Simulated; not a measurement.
Abridged output of a molecular run:

```
Functional definition: HF
1402 factors; integrals over basis functions are off by at most 7.3e-4 eV
mean field evaluation 1: about -121488.0927 eV, gradient 4.4e1 eV
mean field evaluation 2: about -121488.4011 eV, gradient 4.4e1 eV
mean field evaluation 4: about -121492.0246 eV, gradient 4.3e0 eV
mean field evaluation 8: about -121492.0794 eV, gradient 6.5e-1 eV
mean field -121492.08043547 eV, -4464.7516057137 hartree, gradient 1.8e-6 eV, S^2 0.000000; 0 other end points of the search recorded, 0 dependent functions left out
20 core orbitals not correlated: weight in the atoms' cores, before any rotation towards them, 1.000 or more for the frozen orbitals, at most 0.000 for the correlated occupied ones
reference -121492.08043547 eV, -4464.7516057137 hartree; 21, 21 occupied and 175, 175 virtual orbitals, 1402 factors
second order -32.87112769 eV of doubles, -0.00000000 eV of singles
cycle   1  -30.89926097 eV  change     2.0e0 eV  update   1.4e-1
cycle   2  -31.76592156 eV  change   -8.7e-1 eV  update   5.5e-2
cycle   3  -31.96149687 eV  change   -2.0e-1 eV  update   2.4e-2
cycle   4  -31.93116796 eV  change    3.0e-2 eV  update   8.2e-3
cycle   5  -31.91960157 eV  change    1.2e-2 eV  update   3.3e-3
cycle   6  -31.92260523 eV  change   -3.0e-3 eV  update   1.2e-3
cycle   7  -31.92263114 eV  change   -2.6e-5 eV  update   4.3e-4
cycle   8  -31.92206025 eV  change    5.7e-4 eV  update   1.5e-4
cycle   9  -31.92210648 eV  change   -4.6e-5 eV  update   5.4e-5
cycle  10  -31.92219511 eV  change   -8.9e-5 eV  update   2.4e-5
cycle  11  -31.92213059 eV  change    6.5e-5 eV  update   1.2e-5
cycle  12  -31.92214024 eV  change   -9.7e-6 eV  update   5.3e-6
perturbative correction -1.12962768 eV, -0.0415130515 hartree
Total energy: -121525.13220339 eV, -4465.9662357816 hartree
```

Its atoms:

Cartesian coordinates in Å:
```
O 2.0799 -0.1835 1.3767
Zn 0.6578 -0.0381 0.3292
C -0.9793 0.0910 -0.6781
Br -2.4518 -0.2024 0.5811
H 2.9347 -0.0677 0.9597
H -1.1533 1.0698 -1.1198
H -1.0881 -0.6691 -1.4487
```

Q: Which basis set was used?
A. cc-pV(D+d)Z
B. def2-SVP
C. def2-TZVPP
D. def2-SVPD

A: C. It gives 216 functions.

Q: Write the keys of the input that set method, charge and spin (a neutral closed shell needs none for the last two).

A: 
```yaml
correlation: {method: ccsd_t, frozen_orbitals: {Br: 9, C: 1, H: 0, O: 1, Zn: 9}}
```
